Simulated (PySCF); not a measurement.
H5GeSi (SMILES [SiH2][GeH3]), doublet, at a GFN2-xTB geometry; B3LYP/6-31G in PySCF.

This input is right and runs as meant.

The PySCF input:
```python
from pyscf import gto, scf, dft

mol = gto.Mole()
mol.atom = '''
    Si    1.582557   -0.148831    0.228485
    Ge   -0.707377    0.065169   -0.069351
    H     2.357114    0.972782   -0.309351
    H     2.147413   -1.385909   -0.316836
    H    -1.504118   -0.318984    1.147330
    H    -1.161659    1.470536   -0.339752
    H    -1.358501   -0.740193   -1.160966
'''
mol.basis = '6-31g'
mol.charge = 0
mol.spin = 1
mol.verbose = 4
mol.build()

mf = dft.UKS(mol)
mf.xc = 'b3lyp'
mf.kernel()
mf.analyze()
```

It converges to -2369.10186 Eh.

Edit:
```diff
 mol.atom = '''
-    Si    1.582557   -0.148831    0.228485
-    Ge   -0.707377    0.065169   -0.069351
-    H     2.357114    0.972782   -0.309351
-    H     2.147413   -1.385909   -0.316836
-    H    -1.504118   -0.318984    1.147330
-    H    -1.161659    1.470536   -0.339752
-    H    -1.358501   -0.740193   -1.160966
+Si    1.58255728   -0.14883064    0.22848526
+Ge   -0.70737659    0.06516866   -0.06935058
+H     2.35711363    0.97278161   -0.30935075
+H     2.14741312   -1.38590867   -0.31683571
+H    -1.50411796   -0.31898370    1.14733016
+H    -1.16165919    1.47053600   -0.33975223
+Hh    -1.35850081   -0.74019347   -1.16096632
 '''
```

What does the program do after this edit?

The element symbol of atom 7 was typed as Hh. The program stops before any SCF cycle: `RuntimeError: Unsupported atom symbol HH`.

Edit:
```diff
 mol.charge = 0
-mol.spin = 1
+mol.spin = 2
 mol.build()
```

Predict the outcome of the edited job.

spin was given the multiplicity 2S+1, but PySCF reads 2S. The program stops before any SCF cycle: `RuntimeError: Electron number 51 and spin 2 are not consistent`.

Edit:
```diff
 mf.xc = 'b3lyp'
+mf.max_cycle = 2
 mf.kernel()
```

What does the program do after this edit?

max_cycle is too small for the SCF. The run doesn't converge: `SCF not converged.`.

Edit:
```diff
 mf.xc = 'b3lyp'
+mf.max_cycles = 200
+mf.conv_tol = 1e-2
 mf.kernel()
```

What happens when this is run?

mf.max_cycles is no attribute (max_cycle is), and conv_tol is loose. The run ends without an error, but with the wrong result: -2369.10105 Eh against -2369.10186 Eh for the correct input (0.510 kcal/mol).
